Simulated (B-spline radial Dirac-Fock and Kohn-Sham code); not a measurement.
Scattering functions of Ra³⁰⁺

System: Ra³⁰⁺ in the configuration [Kr] 4d10 4f12.

Model: relativistic Hartree-Fock (Dirac-Fock) wave functions, averaged over the configuration. Program: an atomic code on a B-spline grid. f₀ is the Fourier transform of the spherical electron density, S the Waller-Hartree incoherent function, and s = sin θ/λ. The electron scattering factor follows from the Mott-Bethe formula f_e = 0.023934 Å⁻¹·(Z − f₀)/s².

```
s (Å⁻¹)      f₀       S  f_e (Å)
      0  58.000   0.000        –
   0.05  57.908   0.066  288.092
    0.1  57.632   0.263   72.683
   0.15  57.177   0.586   32.788
    0.2  56.548   1.029   18.819
   0.25  55.756   1.584   12.348
    0.3  54.810   2.240    8.826
   0.35  53.722   2.985    6.697
    0.4  52.508   3.808    5.309
   0.45  51.183   4.694    4.352
    0.5  49.762   5.630    3.661
    0.6  46.702   7.608    2.746
    0.7  43.461   9.652    2.175
    0.8  40.166  11.694    1.789
    0.9  36.928  13.685    1.509
      1  33.837  15.597    1.296
    1.1  30.961  17.416    1.128
    1.2  28.344  19.140    0.992
    1.4  23.961  22.330    0.782
    1.6  20.672  25.232    0.629
    1.8  18.292  27.899    0.515
      2  16.573  30.358    0.427
    2.5  13.764  35.594    0.284
      3  11.610  39.554    0.203
    3.5   9.637  42.500    0.153
      4   7.972  44.763    0.120
      5   5.851  48.069    0.079
      6   4.841  50.376    0.055
```

f₀ starts at the number of electrons, 58, and has fallen to half at s ≈ 1.17 Å⁻¹. The sum of ⟨r²⟩ over the electrons is 5.018 bohr². For an ion f_e diverges as s goes to zero, because of the net charge.

Values without a named source are computed, but for edge energies of neutral atoms, which are taken from tables.
